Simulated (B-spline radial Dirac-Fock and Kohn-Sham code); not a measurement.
# Compton profile of Rn⁶⁸⁺

System: radon as Rn⁶⁸⁺, [Ne] 3s2 3p6.

These are calculated numbers from a B-spline atomic structure program; the model is the impulse approximation on Dirac-Fock orbitals of the configuration average with a finite nucleus. pz is in atomic units of momentum; subshell profiles are per electron, for a selection of subshells; open shells are spread over both j values by their weights.

```
 pz   J total   J 2s1/2   J 2p1/2   J 3p1/2   J 3p3/2
  0    0.5025    0.0290    0.0141    0.0345    0.0373
0.8    0.5011    0.0289    0.0141    0.0345    0.0373
  1    0.5003    0.0289    0.0141    0.0345    0.0373
1.2    0.4993    0.0289    0.0141    0.0345    0.0372
1.4    0.4982    0.0288    0.0141    0.0345    0.0372
1.6    0.4968    0.0287    0.0141    0.0345    0.0372
1.8    0.4953    0.0287    0.0141    0.0345    0.0372
  2    0.4936    0.0286    0.0141    0.0345    0.0372
2.5    0.4886    0.0284    0.0141    0.0345    0.0371
  3    0.4825    0.0281    0.0141    0.0344    0.0370
  4    0.4672    0.0274    0.0141    0.0340    0.0365
  5    0.4478    0.0266    0.0140    0.0334    0.0356
  7    0.3992    0.0245    0.0140    0.0308    0.0321
 10    0.3142    0.0205    0.0138    0.0241    0.0235
 15    0.1957    0.0136    0.0130    0.0110   0.00915
 20    0.1320   0.00783    0.0115   0.00374   0.00299
 30   0.07565   0.00205   0.00770   0.00152   0.00193
 40   0.04382  0.000812   0.00443   0.00131   0.00133
 60   0.01601  0.000694   0.00129  0.000460  0.000316
100  0.003705  0.000287  0.000148  5.06e-05  2.01e-05
```

J(0) = 0.5025. The 3p3/2 subshell gives the largest part, 30 %.

Mean momentum ⟨p⟩ by subshell (a.u.): 1s1/2 98.3, 2s1/2 35.4, 2p1/2 46.1, 2p3/2 38.6, 3s1/2 19.2, 3p1/2 22.7, 3p3/2 20.5.
